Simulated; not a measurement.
Values are calculated unless marked as measured or tabulated.
Species: Db6+. Configuration: [Rn] 5f11 6d2 (not the ground configuration). Level of theory: scalar-relativistic Kohn-Sham, LDA (Slater exchange, VWN5 correlation), spin-polarised, spherical densities, finite nucleus; open shells are filled with parallel spins first (spin-orbit coupling, left out, can overturn this in heavy ions); Fermi nuclear charge, rms radius 5.96 fm (estimated from 0.836 A^(1/3) + 0.57 fm) (a radial shooting solver on a logarithmic mesh with Libxc functionals).

X-ray form factor f0, the Fourier transform of the density (f0(0) = 99):

sin(theta)/lambda (1/angstrom)  f0 (electrons)
0.05                                    98.264
0.1                                     96.149
0.15                                    92.913
0.2                                     88.903
0.25                                    84.477
0.3                                     79.941
0.4                                     71.342
0.5                                     63.951
0.6                                     57.811
0.8                                     48.357
1                                       41.415
1.25                                    34.953
1.5                                     29.931
2                                       22.139

Time and hardware: the calculation behind this took 0.35 s of wall time on one thread (processor not recorded).
